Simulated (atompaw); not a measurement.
# mendelevium: PAW (atompaw) pseudisation with PBE, scalar-relativistic reference atom.

```
Element                 : mendelevium (Md)
Generator               : atompaw 4.2.0.5
Type                    : PAW
Functional              : PBE
Relativity              : scalar-relativistic
Frozen core             : [Rn]
Valence charge          : 15
Reference configuration : 5f13 6d0 7s1 7p0 (charge +1)
Partial waves           : 7s (bound); 7s channel at 1.45 Ry; 7p (bound, empty); 7p channel at 2.2 Ry; 6d (bound, empty); 6d channel at -0.1 Ry; 5f (bound); 5f channel at -0.6 Ry
Local potential         : bessel scheme, radius 2.60 bohr
Core correction         : smooth core density matched at 2.50 bohr
Augmentation charge     : besselshape compensation charge, radius 2.90 bohr; PAW radius 3.00 bohr; waves and projectors: bloechl
```

Poles of the logarithmic derivatives, all-electron (AE) and pseudo (PS). s: poles at 1.3 (AE) and 1.3, 2.7 (PS) Ry. p: poles at -2.2, 3.2 (AE) and -1.5, 3.2 (PS) Ry. d: poles at 0.4 (AE) and 0.4, 1.0 (PS) Ry. f: poles at -0.9, 3.3 (AE) and -0.9, 3.9 (PS) Ry. Test radius 3.01 bohr.

- Cutoffs needed: 30 Ry and 40 Ry (the cutoffs (Ry, on a coarse ladder) from which the occupation-weighted sum of valence levels, in a spherical-Bessel basis at the reference potential, stays within 10 and 1 mRy of its value at 400 Ry)
- Ghost test: ghost state, extra bound levels that the all-electron valence spectrum of the same l lacks: p at -21.3 eV; a true bound ghost makes a file unfit for plane-wave use (spherical-Bessel basis up to 400 Ry, 20 bohr box)
- Lowest eigenvalue of the overlap operator: 0.01 (d channel)
- Overlap eigenvalues printed by atompaw (projector basis): 0.00991, 0.0168, 0.0977, 1.99, 1.99, 3.68, 53.4, 160
- Share of each valence orbital outside the PAW sphere: 7s 62 %, 7p 90 %, 6d 44 %, 5f 1 %

Time and hardware: the atompaw run behind this took 9.9 s (wall time) on one thread (processor not recorded).
